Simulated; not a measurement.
The californium ion Cf+ inside a hard spherical wall (all orbitals vanish at R), configuration held at [Rn] 5f10 7s1 and not refilled when levels cross. Calculated with a radial shooting solver on a logarithmic mesh with Libxc functionals: scalar-relativistic Kohn-Sham, PBE, spin-polarised, spherical densities, finite nucleus; open shells are filled with parallel spins first (spin-orbit coupling, left out, can overturn this in heavy ions); Fermi nuclear charge, rms radius 5.84 fm (estimated from 0.836 A^(1/3) + 0.57 fm). Eigenvalues in eV for spin up, with the zero of energy where the potential of the charges vanishes at infinity; a dash marks a level that is unbound or too diffuse for the functional's potential to be trusted. A positive occupied level is held by the wall or, in an anion where self-interaction has pushed it up, behind a barrier. The pressure on the wall is -dE/dV.

| R (bohr) | E (hartree) | kinetic (hartree) | e(6s) | e(6p) | e(5f) | e(7s) | e(6d, empty) | e(7p, empty) | pressure (GPa) |
|---|---|---|---|---|---|---|---|---|---|
| free | -32912.8035 | 39784.022 | -63.631 | -31.480 | -11.650 | -9.735 | -6.875 | -5.398 | 0 |
| 20 | -32912.8035 | 39784.022 | -63.631 | -31.480 | -11.650 | -9.735 | -6.875 | -5.398 | < 0.0001 |
| 15 | -32912.8035 | 39784.022 | -63.631 | -31.480 | -11.650 | -9.735 | -6.875 | -5.397 | < 0.0001 |
| 10 | -32912.8033 | 39784.024 | -63.619 | -31.468 | -11.638 | -9.724 | -6.861 | -5.295 | 0.00570 |
| 8 | -32912.8010 | 39784.049 | -63.524 | -31.376 | -11.544 | -9.609 | -6.748 | -4.808 | 0.119 |
| 7 | -32912.7946 | 39784.100 | -63.357 | -31.217 | -11.379 | -9.357 | -6.538 | -4.041 | 0.520 |
| 6 | -32912.7736 | 39784.236 | -62.982 | -30.868 | -11.006 | -8.637 | -6.020 | -2.280 | 2.35 |
| 4 | -32912.4050 | 39786.168 | -59.812 | -27.964 | -7.648 | 0.362 | -0.888 | 13.862 | 86.5 |
| 3.5 | -32911.9275 | 39788.580 | -57.061 | -25.255 | -4.556 | 9.277 | 3.801 | 27.470 | 279 |
| 3 | -32910.6692 | 39794.641 | -51.586 | -19.311 | 1.777 | 28.224 | 13.519 | 53.892 | 1050 |

Time and hardware: 10 timed runs behind this needed 0.41 to 0.51 s of wall time each (median 0.48 s), on one thread (processor not recorded).
